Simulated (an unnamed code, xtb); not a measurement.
One start relaxed at several levels (xtb for GFN2-xTB, else the unnamed code in def2-TZVP; the unnamed code runs restricted): Ga2(mu-F)2H2F2, with two bridging F and one terminal H and F on each Ga (intended: bonds 6 F–Ga, 2 Ga–H), bond Ga2-H3 stretched by 1.4 A.

```xyz
8

Ga     1.2130     0.9549    -0.5555
Ga    -0.9155    -1.0970     0.4248
H     -3.3542     0.0857     1.4250
F      0.8138     2.6216    -0.3715
F     -0.3269    -0.0830    -1.2054
H      2.4851     0.3776    -1.0700
F      0.6416    -0.0818     1.0533
F     -0.5569    -2.7782     0.2992
```
Charge 0, spin multiplicity 1.

Bonds are judged by distance (1.2 times the sum of covalent radii, 1.32 for bridging hydrogen, 1.5 where pieces are held stiffly; atoms across a flat four-ring of two O, N, S or halogen bridges, and doubly bridged s-block atoms, are not joined).

| level | first stationary point | lowering from it (kcal/mol) | final structure | point group | F–Ga bonds (Å) | Ga–H bonds (Å) | lowest mode (cm⁻¹) | rough cost (core-s, shared machine) |
|---|---|---|---|---|---|---|---|---|
| GFN2-xTB | minimum | 0.0 | same bonds | C2h | 1.726 to 1.987 | 1.488 | 49 | - |
| PBE | minimum | 0.0 | same bonds | C2h | 1.761 to 1.952 | 1.542 | 48 | 300 |
| B3LYP (VWN5) | minimum | 0.0 | same bonds | C2h | 1.751 to 1.938 | 1.534 | 54 | 700 |

GFN2-xTB: Another start of this set ends 7.46 kcal/mol lower at this level (F3GaH + FH + Ga, closest contact H···F 1.60 Å; Cs).
